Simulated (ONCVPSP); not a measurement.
# arsenic (As): ONCV pseudisation with PW91, scalar-relativistic reference atom.

ONCVPSP 4.0.1 was run on this input:

```
# ATOM AND REFERENCE CONFIGURATION
# atsym  z   nc   nv     iexc    psfile
  As 33.00    3    5  -109134      upf
#
#   n    l    f
    1    0    2.00
    2    0    2.00
    2    1    6.00
    3    0    2.00
    3    1    6.00
    3    2   10.00
    4    0    2.00
    4    1    3.00
#
# PSEUDOPOTENTIAL AND OPTIMIZATION
# lmax
    2
#
#   l,   rc,      ep,       ncon, nbas, qcut
    0    1.05    0.00    4    8    8.70
    1    1.05    0.00    5    9   15.40
    2    1.05    0.00    3    7   12.70
#
# LOCAL POTENTIAL
# lloc, lpopt,  rc(5),   dvloc0
    4    5    0.85    0.00
#
# VANDERBILT-KLEINMAN-BYLANDER PROJECTORs
# l, nproj, debl
    0    3    1.10
    1    2    3.60
    2    2    0.50
#
# MODEL CORE CHARGE
# icmod, fcfact, rcfact
    3    3.25    1.35
#
# LOG DERIVATIVE ANALYSIS
# epsh1, epsh2, depsh
   -8.00    5.00    0.04
#
# OUTPUT GRID
# rlmax, drl
    6.00    0.01
#
# TEST CONFIGURATIONS
# ncnf
    4
# nvcnf
#   n    l    f
    5
    3    0    2.00
    3    1    6.00
    3    2   10.00
    4    0    2.00
    4    1    2.00
#
    5
    3    0    2.00
    3    1    6.00
    3    2   10.00
    4    0    2.00
    4    1    1.00
#
    5
    3    0    2.00
    3    1    6.00
    3    2   10.00
    4    0    2.00
    4    1    0.00
#
    5
    3    0    2.00
    3    1    5.00
    3    2   10.00
    4    0    2.00
    4    1    3.00
#
```

Command:

```bash
oncvpsp.x < As.dat > As.out
```

The program printed (shortened: citation, most of the input echo, consistency checks and plot data are left out):

```
ONCVPSP  (Optimized Norm-Conservinng Vanderbilt PSeudopotential)
scalar-relativistic version 4.0.1

#   n    l    f        energy (Ha)
    1    0    2.00    -4.3076374E+02
    2    0    2.00    -5.4648592E+01
    2    1    6.00    -4.7927413E+01
    3    0    2.00    -6.9932372E+00
    3    1    6.00    -4.9144984E+00
    3    2   10.00    -1.4969186E+00
    4    0    2.00    -5.3534247E-01
    4    1    3.00    -1.9266351E-01

Reference configufation results
  iterations    24
  all-electron total energy (Ha)   -2.26130238D+03

Begin loop to  construct optimized pseudo wave functions
and semi-local pseudopoentials for all angular momenta

   Wellstate for l =  0  n =  5
     eigenvalue =   0.5647
     asymptotic potential =   1.0647
     half-point radius =  3.9161

Calculating optimized projector #   1

 for l=   0

    Fraction of norm inside rc  0.962542
    Optimizing pswf for qcut=   8.70 a_B^-1,  ecut=  37.83 Ha
    Residual kinetic energy error=  1.93D-04 Ha

    Energy error per electron        Cutoff
         Ha          eV             Ha
         0.01000     0.27211       18.11
         0.00100     0.02721       22.60
         0.00010     0.00272       80.75
         0.00001     0.00027      162.25

Calculating optimized projector #   2

 for l=   0

    Fraction of norm inside rc  0.072452
    Optimizing pswf for qcut=   8.70 a_B^-1,  ecut=  37.83 Ha
    Residual kinetic energy error=  4.13D-04 Ha

    Energy error per electron        Cutoff
         Ha          eV             Ha
         0.01000     0.27211       15.14
         0.00100     0.02721       29.62
         0.00010     0.00272       77.63
         0.00001     0.00027      199.96

Calculating optimized projector #   3

 for l=   0

    Fraction of norm inside rc  0.036235
    Optimizing pswf for qcut=   8.70 a_B^-1,  ecut=  37.83 Ha
    Residual kinetic energy error=  2.51D-04 Ha

    Energy error per electron        Cutoff
         Ha          eV             Ha
         0.01000     0.27211       13.75
         0.00100     0.02721       20.55
         0.00010     0.00272       44.60
         0.00001     0.00027      134.19

Calculating optimized projector #   1

 for l=   1

    Fraction of norm inside rc  0.943087
    Optimizing pswf for qcut=  15.41 a_B^-1,  ecut= 118.75 Ha
    Residual kinetic energy error=  3.49D-08 Ha

    Energy error per electron        Cutoff
         Ha          eV             Ha
         0.01000     0.27211       52.91
         0.00100     0.02721       66.29
         0.00010     0.00272       78.24
         0.00001     0.00027       88.00

Calculating optimized projector #   2

 for l=   1

    Fraction of norm inside rc  0.034201
    Optimizing pswf for qcut=  15.41 a_B^-1,  ecut= 118.75 Ha
    Residual kinetic energy error=  5.66D-09 Ha

    Energy error per electron        Cutoff
         Ha          eV             Ha
         0.01000     0.27211       37.36
         0.00100     0.02721       52.45
         0.00010     0.00272       66.11
         0.00001     0.00027       77.50

WARNING wellstate: negative energy specified for n= 4 l=  2
WARNING scattering state with energy  0.25000000
WARNING will be used for the first projector

   Wellstate for l =  2  n =  4
     eigenvalue =   0.2500
     asymptotic potential =   0.7500
     half-point radius =  6.0086

Calculating optimized projector #   1

 for l=   2

    Fraction of norm inside rc  0.868956
    Optimizing pswf for qcut=  12.71 a_B^-1,  ecut=  80.77 Ha
    Residual kinetic energy error=  2.24D-04 Ha

    Energy error per electron        Cutoff
         Ha          eV             Ha
         0.01000     0.27211       65.30
         0.00100     0.02721       74.55
         0.00010     0.00272      131.70

Calculating optimized projector #   2

 for l=   2

    Fraction of norm inside rc  0.016304
    Optimizing pswf for qcut=  12.71 a_B^-1,  ecut=  80.77 Ha
    Residual kinetic energy error=  2.26D-05 Ha

    Energy error per electron        Cutoff
         Ha          eV             Ha
         0.01000     0.27211       49.54
         0.00100     0.02721       64.09
         0.00010     0.00272       74.74
         0.00001     0.00027       95.22

Construct Vanderbilt / Kleinmman-Bylander projectors

B matrix Hermiticity error, ll=   0
   1   2    1.3167E-03
   1   3   -1.0537E-03
   2   3    5.5095E-05

  Orthonormal projector coefficients -2.4714E+02  1.2494E+01  2.5174E+00

B matrix Hermiticity error, ll=   1
   1   2    6.6065E-04

  Orthonormal projector coefficients  1.8805E+00 -1.5259E+00

B matrix Hermiticity error, ll=   2
   1   2    1.4565E-04

  Orthonormal projector coefficients -1.2989E+01 -4.7670E+00

Model core correction analysis
  based on d2Exc/dn_idn_j

d2excae - all-electron derivatives

   -4.761618D-02   -4.474773D-02   -3.658139D-02   -3.195104D-03
   -1.599522D-03
   -4.474788D-02   -4.361242D-02   -3.612174D-02   -3.634981D-03
   -1.813726D-03
   -3.658170D-02   -3.612191D-02   -3.560015D-02   -5.896434D-03
   -2.908330D-03
   -3.195052D-03   -3.634877D-03   -5.896095D-03   -3.056623D-02
   -2.393044D-02
   -1.599531D-03   -1.813720D-03   -2.908260D-03   -2.393032D-02
   -2.458261D-02

d2excps - pseudofunction derivatives with no core correction

   -6.369637D-02   -4.745329D-02   -3.631826D-02   -5.307163D-03
   -2.076381D-03
   -4.745551D-02   -4.524629D-02   -3.863923D-02   -4.038962D-03
   -2.038326D-03
   -3.631868D-02   -3.863929D-02   -3.743788D-02   -5.477998D-03
   -2.851531D-03
   -5.307942D-03   -4.038879D-03   -5.477653D-03   -3.076012D-02
   -2.395886D-02
   -2.076547D-03   -2.038333D-03   -2.851460D-03   -2.395875D-02
   -2.459423D-02

rms 2nd derivative error    3.477282E-03

rmatch, rhocmatch    0.3021  121.8263

Teter function model core charge with specified parameters

d2excps - pseudofunction derivatives with core correction

   -4.663436D-02   -4.278681D-02   -3.545407D-02   -3.578586D-03
   -1.780542D-03
   -4.278682D-02   -4.288716D-02   -3.808391D-02   -3.588577D-03
   -1.889120D-03
   -3.545403D-02   -3.808400D-02   -3.747717D-02   -5.385524D-03
   -2.808363D-03
   -3.578543D-03   -3.588475D-03   -5.385188D-03   -3.058508D-02
   -2.393078D-02
   -1.780553D-03   -1.889119D-03   -2.808294D-03   -2.393066D-02
   -2.458513D-02

rms 2nd derivative error    9.770219E-04

Pseudoatom total energy -323.525826

Diagnostic tests using Vanderbilt-Kleinman-Bylander pseudopotentials
  1 or more projectors used as specified by nproj input data

   l    rcore       rmatch      e in        delta e   norm test  slope test

   0   1.0546106   1.0866308  -6.9932372   0.0000216   1.0003330   1.0003022
   0   1.0546106   1.0866308  -0.5353425   0.0000198   1.0000756   1.0000575
   0   1.0546106   1.0866308   0.5646575   0.0001159   1.0004282   1.0004282

   1   1.0546106   1.0866308  -4.9144984   0.0000710   1.0002814   1.0002945
   1   1.0546106   1.0866308  -0.1926635   0.0000207   1.0001147   1.0000838

   2   1.0546106   1.0866308  -1.4969186  -0.0002114   1.0001501   1.0001035
   2   1.0546106   1.0866308   0.2500000   0.0000387   1.0004130   1.0004130

 Testing for bound ghosts
   n   l    E NL Schr. Eq   E Basis Diag.   E Cutoff

       0                      -96.202780    315.47  WARNING - GHOST(-)
   1   0       -6.993216       -6.993215    315.47
   2   0       -0.535323       -0.412264    315.47

   2   1       -4.914427       -4.914423    356.79
   3   1       -0.192643        0.065526    356.79

   3   2       -1.497130       -1.496298    232.75

 Testing for highly-localized positive-energy ghosts
       l    <radius>/rc     E Basis Diag.   E Cutoff

       0        0.999745       55.979296    315.47  WARNING - GHOST(+)

Test configuration 0

   n   l     f        eae           eps        diff
   1   0  2.0000 -430.76373654
   2   0  2.0000  -54.64859210
   2   1  6.0000  -47.92741317
   3   0  2.0000   -6.99323719   -6.99321563    2.16D-05
   3   1  6.0000   -4.91449843   -4.91442741    7.10D-05
   3   2 10.0000   -1.49691859   -1.49713000   -2.11D-04
   4   0  2.0000   -0.53534247   -0.53532265    1.98D-05
   4   1  3.0000   -0.19266351   -0.19264285    2.07D-05

    Total energies and differences
      AE_ref= -2.26130238D+03  AE_tst= -2.26130238D+03  dif=  0.00D+00
      PS_ref= -3.23525826D+02  PS_tst= -3.23525826D+02  dif= -1.25D-12
      PSP excitation error=  1.25D-12

Test configuration 1

   n   l     f        eae           eps        diff
   1   0  2.0000 -431.12765999
   2   0  2.0000  -55.00959531
   2   1  6.0000  -48.28879834
   3   0  2.0000   -7.35308797   -7.35323663   -1.49D-04
   3   1  6.0000   -5.27431226   -5.27432148   -9.22D-06
   3   2 10.0000   -1.85601956   -1.85628648   -2.67D-04
   4   0  2.0000   -0.86174083   -0.86171382    2.70D-05
   4   1  2.0000   -0.49275583   -0.49272207    3.38D-05

    Total energies and differences
      AE_ref= -2.26130238D+03  AE_tst= -2.26096403D+03  dif=  3.38D-01
      PS_ref= -3.23525826D+02  PS_tst= -3.23187451D+02  dif=  3.38D-01
      PSP excitation error= -2.26D-05

Test configuration 2

   n   l     f        eae           eps        diff
   1   0  2.0000 -431.56290875
   2   0  2.0000  -55.43862204
   2   1  6.0000  -48.71860238
   3   0  2.0000   -7.77953605   -7.78024722   -7.11D-04
   3   1  6.0000   -5.70061934   -5.70089463   -2.75D-04
   3   2 10.0000   -2.28073216   -2.28113471   -4.03D-04
   4   0  2.0000   -1.23349776   -1.23348604    1.17D-05
   4   1  1.0000   -0.83654212   -0.83649901    4.31D-05

    Total energies and differences
      AE_ref= -2.26130238D+03  AE_tst= -2.26030255D+03  dif=  1.00D+00
      PS_ref= -3.23525826D+02  PS_tst= -3.22525921D+02  dif=  1.00D+00
      PSP excitation error= -7.75D-05

Test configuration 3

   n   l     f        eae           eps        diff
   1   0  2.0000 -432.05785532
   2   0  2.0000  -55.92346507
   2   1  6.0000  -49.20468185
   3   0  2.0000   -8.26007085   -8.26184129   -1.77D-03
   3   1  6.0000   -6.18086189   -6.18164308   -7.81D-04
   3   2 10.0000   -2.75830815   -2.75895571   -6.48D-04
   4   0  2.0000   -1.63774782   -1.63779242   -4.46D-05

    Total energies and differences
      AE_ref= -2.26130238D+03  AE_tst= -2.25928054D+03  dif=  2.02D+00
      PS_ref= -3.23525826D+02  PS_tst= -3.21503798D+02  dif=  2.02D+00
      PSP excitation error= -1.87D-04

Test configuration 4

   n   l     f        eae           eps        diff
   1   0  2.0000 -431.83353954
   2   0  2.0000  -55.58657847
   2   1  6.0000  -48.88062339
   3   0  2.0000   -7.81468313   -7.84084968   -2.62D-02
   3   1  5.0000   -5.72779788   -5.74027417   -1.25D-02
   3   2 10.0000   -2.28430914   -2.28006800    4.24D-03
   4   0  2.0000   -0.96660659   -0.96775084   -1.14D-03
   4   1  3.0000   -0.56258330   -0.56274674   -1.63D-04

    Total energies and differences
      AE_ref= -2.26130238D+03  AE_tst= -2.25599312D+03  dif=  5.31D+00
      PS_ref= -3.23525826D+02  PS_tst= -3.18208293D+02  dif=  5.32D+00
      PSP excitation error= -8.27D-03
```

Note: ghosts flagged at negative energy: s at -2617.8 eV; GHOST(+) flags only above 600 eV. A true bound ghost makes a file unfit for plane-wave use.

The run took about 5.1 s on one core of a shared server CPU.
